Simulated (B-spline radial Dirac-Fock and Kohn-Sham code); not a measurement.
## What relativity does to the binding energies of Th⁵⁵⁺

System: the Th⁵⁵⁺ ion, configuration [Ar] 3d10 4s2 4p5.

Both columns are ΔSCF binding energies of the configuration average from a radial finite-basis atomic code: non-relativistic Hartree-Fock with a point nucleus, and Dirac-Fock with a finite nucleus and the Coulomb interaction alone, averaged over the two j levels with weights 2j+1.

```
shell  Hartree-Fock (eV)  Dirac-Fock (eV)  shift (eV)  shift (%)
   1s            99617.7         113449.5   +13831.84     +13.88
   2s            19833.5          23669.5    +3835.95     +19.34
   3s             7123.0           8166.0    +1043.06     +14.64
   3d             6362.5           6366.9       +4.39      +0.07
   4s             3512.3           3884.6     +372.27     +10.60
   4p             3383.1           3543.3     +160.19      +4.74
```

Relativity binds 1s, 2s, 3s, 3d, 4s, 4p more strongly, among those listed most of all 2s in relative terms.

Values without a named source are computed, but for edge energies of neutral atoms, which are taken from tables.
